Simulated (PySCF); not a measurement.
# AlAsH4O2

The system: AlAsH4O2, a small molecule; neutral, singlet. The structure, one conformer, was relaxed in the gas phase by PBE0-D3(BJ)/def2-SVP. No frequency run checks that it is a minimum.

SMILES: [OH][Al]([OH])[AsH2]

```csv
atom,x (Å),y (Å),z (Å)
O1,-0.186,1.850,-0.031
Al2,-0.080,0.174,-0.301
O3,0.638,-0.525,-1.675
As4,-1.102,-1.290,1.315
H5,0.090,2.576,-0.590
H6,1.064,-0.098,-2.418
H7,0.094,-2.234,1.227
H8,-0.471,-0.482,2.446
```

Shieldings: GIAO PBE0/pcSseg-2. Shifts are against computed references at the same level: H TMS (σ 31.24 ppm). Core levels by delta-SCF with SCAN, pcX-2 on the ionised atom and pcseg-1 elsewhere, spin-free X2C (2p3/2 is the spin-free 2p value less a third of a first-order spin-orbit splitting); from the vacuum level, for chosen atoms.

(1) Give the NMR and core-level values of the distinct atoms.

(2) By CAM-B3LYP/def2-SVPD (TDDFT singlets, Tamm-Dancoff triplets, ionisation by delta-SCF), where does absorption start, and what does vertical ionisation take?

Results:

(1) 
| atoms | bonded to | σ (ppm) | δ (ppm) | core level (eV) |
| --- | --- | --- | --- | --- |
| O1 O3 | 1 Al + 1 H | 280.4 | - | 1s 537.97 |
| Al2 | 1 As + 2 O | 419.6 | - | 2p3/2 80.53 |
| As4 | 1 Al + 2 H | 2122.9 | - | - |
| H5 H6 | 1 O | 29.74 | 1.51 | - |
| H7 H8 | 1 As | 30.11 | 1.13 | - |

Values are those of this one static structure; atoms that internal rotation interchanges would show their mean in an NMR spectrum.

(2) The lowest singlet lies at 5.85 eV (f 0.144), the lowest triplet at 5.22 eV; vertical ionisation takes 9.68 eV.

Shieldings and excitations lack spin-orbit coupling, which matters at and next to atoms heavier than Zn.

Timing: 3 timed runs behind this (inputs of 8 atoms) took 14 to 59 s of wall time each, on one thread of Arm Neoverse N1. For example: PBE0/pcSseg-2 NMR shielding, 42 s; TDDFT CAM-B3LYP/def2-SVPD, 59 s. The times give a sense of scale, and aren't a controlled comparison. The hosts were shared with other jobs.
